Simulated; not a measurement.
A geometry optimisation was started from the structure below. GeF3Cl, start shape: square planar, trans Cl/F, F/F.

```xyz
5

Ge    -0.0902     0.0000     0.0000
Cl     2.1337     0.0000     0.0000
F     -0.0902     1.7730     0.0000
F     -1.8632     0.0000     0.0000
F     -0.0902    -1.7730     0.0000
```
Charge 0, spin multiplicity 1.

The numbers are results of PBE0-D3(BJ)/def2-TZVP, restricted, not measurements.

After 6 energy evaluations the energy has fallen by 4.38 kcal/mol and the intended bonds are there, in a shape that is square planar, trans Cl/F, F/F. The end point (C2v): first-order saddle, 165i cm⁻¹. The lowest imaginary mode moves mainly F4, F3, F5. The symmetry of the start probably held the run here.
Displaced along the imaginary mode, the structure relaxes by a further 46.1 kcal/mol and now the bonds are those of the previous point, in a shape that is tetrahedral (now against before: Cl–Ge 2.09 against 2.13 Å; sorted bond angles differing by up to 70°). The end point (C3v): minimum.

Final geometry:
```xyz
5

Ge    -0.0434     0.0000    -0.0346
Cl     1.8274     0.0000     0.8886
F     -0.2445     1.3711    -1.0166
F     -1.2951     0.0000     1.1134
F     -0.2445    -1.3711    -1.0166
```

Bonds are judged by distance (1.2 times the sum of covalent radii, 1.32 for bridging hydrogen, 1.5 where pieces are held stiffly; atoms across a flat four-ring of two O, N, S or halogen bridges, and doubly bridged s-block atoms, are not joined).
